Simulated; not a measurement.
The numbers below are computed, except where a source is named.
The moscovium ion Mc104+, 11 electrons, occupied as [Ne] 3s1 (not the ground configuration).

Code: a radial shooting solver on a logarithmic mesh with Libxc functionals. Model: scalar-relativistic Kohn-Sham, r2SCAN, spin-unpolarised, spherical densities, finite nucleus; meta-GGA in the generalised Kohn-Sham scheme; Fermi nuclear charge, rms radius 6.1 fm (estimated from 0.836 A^(1/3) + 0.57 fm).

Energy parts (hartree):
part                       energy
total                 -32035.9435
kinetic                48692.1669
electron-nucleus      -82064.0146
Hartree                 1607.4832
exchange-correlation    -271.5790

Orbitals (lengths in bohr, moments of r in powers of bohr; r(max) is where P^2 peaks):
| orbital | occ. | eigenvalue (hartree) | r(max) | <r> |
|---|---|---|---|---|
| 1s | 2 | -8069.718 | 0.004872 | 0.009290 |
| 2s | 2 | -2011.008 | 0.03229 | 0.03872 |
| 2p | 6 | -1593.961 | 0.03040 | 0.03949 |
| 3s | 1 | -805.4146 | 0.09107 | 0.09669 |
| 3p | 0 | -686.4744 | 0.09842 | 0.1038 |
| 3d | 0 | -631.8937 | 0.07988 | 0.09398 |
| 4s | 0 | -420.3155 | 0.1839 | 0.1826 |

The highest occupied level is 3s at -21916 eV. The electron density at the nucleus is 5.243e+07 e/bohr^3 (large components only).

The calculation behind this took 0.07 s of wall time on one thread (processor not recorded).
